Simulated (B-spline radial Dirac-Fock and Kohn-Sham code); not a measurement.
Electron momentum distribution of Th⁶⁹⁺: Compton profiles

System: the Th⁶⁹⁺ ion in the configuration [Ar] 3d3.

Calculated with a radial B-spline solver, using the impulse approximation on configuration-average Dirac-Fock orbitals. pz is in atomic units of momentum; subshell profiles are per electron, for a selection of subshells; open shells are spread over both j values by their weights.

```tsv
pz	J total	J 2p1/2	J 3p1/2	J 3d3/2	J 3d5/2
0	0.5494	0.0131	0.0329	0.0231	0.0237
0.8	0.5481	0.0131	0.0329	0.0231	0.0237
1	0.5474	0.0131	0.0329	0.0231	0.0237
1.2	0.5466	0.0131	0.0329	0.0231	0.0237
1.4	0.5456	0.0131	0.0329	0.0231	0.0237
1.6	0.5444	0.0131	0.0329	0.0231	0.0237
1.8	0.5431	0.0131	0.0329	0.0231	0.0237
2	0.5417	0.0131	0.0329	0.0231	0.0237
2.5	0.5374	0.0131	0.0328	0.0231	0.0237
3	0.5321	0.0131	0.0327	0.0231	0.0237
4	0.5187	0.0131	0.0325	0.0231	0.0237
5	0.5016	0.0131	0.0320	0.0230	0.0237
7	0.4580	0.0131	0.0299	0.0229	0.0235
10	0.3778	0.0129	0.0241	0.0220	0.0225
15	0.2510	0.0123	0.0121	0.0178	0.0178
20	0.1678	0.0112	0.00443	0.0117	0.0114
30	0.08745	0.00786	0.00139	0.00353	0.00321
40	0.04878	0.00480	0.00128	0.000919	0.000778
60	0.01772	0.00154	0.000530	7.70e-05	5.67e-05
100	0.004257	0.000199	6.68e-05	1.91e-06	1.06e-06
```

J(0) = 0.5494. The 3p3/2 subshell gives the largest part, 26 %.

Mean momentum ⟨p⟩ by subshell (a.u.): 1s1/2 107, 2s1/2 38.3, 2p1/2 49.7, 2p3/2 40.6, 3s1/2 20.3, 3p1/2 24.0, 3p3/2 21.4, 3d3/2 25.5, 3d5/2 24.6.
